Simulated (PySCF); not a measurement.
A GIAO shielding run with PySCF (density fitting, scalar relativity only through the core potential, gas phase) on SnEt(SiH3)3 (SMILES C[CH2][Sn]([SiH3])([SiH3])[SiH3]):

```
$ OMP_NUM_THREADS=1 python probes_run.py task.json out

{"job": {"kind": "nmr", "xc": "B3LYP", "basis": {"default": "pcSseg-1", "Sn": "def2-TZVP"}, "pop": false}, "charge": 0, "multiplicity": 1}
Sn     0.282499    -0.025617    -0.331156
C      0.272271    -0.040419     1.845520
C     -1.123916     0.074324     2.437524
H      0.917058     0.791301     2.170491
H      0.768455    -0.971609     2.161904
H     -1.096261     0.068645     3.540195
H     -1.623823     1.007733     2.131759
H     -1.772978    -0.759729     2.125343
Si     2.685629    -0.043707    -1.239476
H      3.395030    -1.304463    -0.855570
H      3.466042     1.115358    -0.702435
H      2.667971     0.050045    -2.732317
Si    -0.909723     2.103235    -1.148960
H     -0.433469     3.292799    -0.374702
H     -2.391372     1.991318    -0.969716
H     -0.623829     2.338843    -2.598214
Si    -0.965471    -2.097539    -1.206762
H     -0.434841    -3.335406    -0.552688
H     -0.786180    -2.232727    -2.685686
H     -2.430671    -2.008234    -0.915742
```

Hardware: 1 thread of an Intel Xeon, shared host.

Task: How large is the calculation?

Result: 90 electrons, 226 basis functions and 1217 auxiliary functions.

Task: How long does it take, and how much memory does it need?

Result: 71 s of wall time, with 14 SCF cycles and 4 response iterations; peak memory 1.4 GiB. Times on a shared host scatter by some tens of per cent.

Task: And these other runs on the same molecule and hardware: GIAO shielding at PBE0/pcSseg-1 (def2-TZVP on Sn)?

Result: PBE0/pcSseg-1 (def2-TZVP on Sn): 226 functions, 88 s.
